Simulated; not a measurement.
Results of a calculation; reference values are marked as such.
All-electron atom: Np35+ in [Kr] 4d10 4f12. Level of theory: scalar-relativistic Kohn-Sham, SCAN, spin-polarised, spherical densities, finite nucleus; open shells are filled with parallel spins first (spin-orbit coupling, left out, can overturn this in heavy ions); meta-GGA in the generalised Kohn-Sham scheme; Fermi nuclear charge, rms radius 5.7436 fm (a radial shooting solver on a logarithmic mesh with Libxc functionals).

Normalised radial functions P(r) = r R(r), r in bohr:

```
   r/bohr * 4p down, o 4d up (the largest magnitude, 2, reaches the edge; | marks zero, & curves that meet)
 0.001802                             &
 0.002309                             o*
 0.002935                             o*
 0.003731                             o*
 0.004743                             o *
 0.006078                             o  *
 0.007726                             o   *
 0.009822                             o    *
  0.01249                             |o     *
    0.016                             |o       *
  0.02034                             | o       *
  0.02586                             |  o        *
  0.03287                             |    o     *
  0.04212                             |       o*
  0.05355                             |  *       o
  0.06808                        *    |              o
  0.08654                *            |               o
   0.1109            *                |             o
    0.141                 *           |     o
   0.1792                       o     |*
   0.2278           o                 |                *
    0.292   o                         |                          *
   0.3712    o                        |                        *
   0.4718            o                |               *
   0.5998                     o       |      *
   0.7686                           o | *
   0.9771                             &
```

4p down: eigenvalue -2187.1 eV, 2 radial nodes at r = 0.0596, 0.176 bohr, <r> = 0.331 bohr, 90 % of the charge inside 0.476 bohr. 4d up: eigenvalue -1836.2 eV, 1 radial node at r = 0.161 bohr, <r> = 0.339 bohr, 90 % of the charge inside 0.497 bohr.

Run time: the calculation behind this took 0.21 s of wall time on one thread (processor not recorded).
